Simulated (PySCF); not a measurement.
C₂H₅ClSe, SMILES [Se](Cl)CC.

Coordinates come from a ωB97X-D3(BJ)/def2-SVP optimisation. Other conformers were not sampled.

Two levels are set side by side: PBE/def2-TZVP (PySCF) and ωB97X/def2-TZVP (PySCF). Same geometry, gas phase. Differences are taken from unrounded values.

```tsv
quantity	PBE
orbital gap (eV)	2.44
highest occupied level (eV)	-5.33
lowest empty level (eV)	-2.88
dipole moment (D)	2.27
mean polarisability (bohr³)	64.2
```

### Question
These are the PBE values. What does ωB97X give? (Estimate from the structure and the level; the computed values follow.)

### Answer

| quantity | ωB97X | PBE minus ωB97X |
|---|---|---|
| orbital gap (eV) | 9.09 | -6.65 |
| highest occupied level (eV) | -8.85 | 3.52 |
| lowest empty level (eV) | 0.24 | -3.12 |
| dipole moment (D) | 2.45 | -0.18 |
| mean polarisability (bohr³) | 61.9 | 2.3 |

PBE's occupied levels lie high since its potential decays too fast outside the molecule; exact exchange lowers them and widens the gap. Loosely held outer electrons make PBE densities more polarisable. Differences between two approximate levels are no errors against the true value.

Rough cost on one machine, each run with all the roots and properties that it gave: ωB97X against PBE within a factor of 2.
